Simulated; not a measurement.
Se II, 33 electrons, occupied as [Ar] 3d10 4s2 4p2.75 4d0.25 (fractional occupations, a model configuration). All-electron calculation, scalar-relativistic Kohn-Sham, BLYP, spin-unpolarised, spherical densities, point nucleus. Program: a radial shooting solver on a logarithmic mesh with Libxc functionals.

Normalised radial functions P(r) = r R(r), r in bohr:

r,4d
0.004138,0.0000
0.006425,0.0000
0.009977,0.0001
0.01549,0.0003
0.02405,0.0009
0.03735,0.0029
0.05799,0.0087
0.09004,0.0234
0.1398,0.0546
0.2171,0.1034
0.3398,0.1462
0.5276,0.1290
0.8191,0.0187
1.272,-0.1653
1.975,-0.3613
3.066,-0.4747
4.761,-0.4241
7.393,-0.2262
11.48,-0.0557

4d: eigenvalue -3.977 eV, 1 radial node at r = 0.863 bohr, <r> = 4.38 bohr, 90 % of the charge inside 7.01 bohr.

The calculation behind this took 0.11 s of wall time on one thread (processor not recorded).
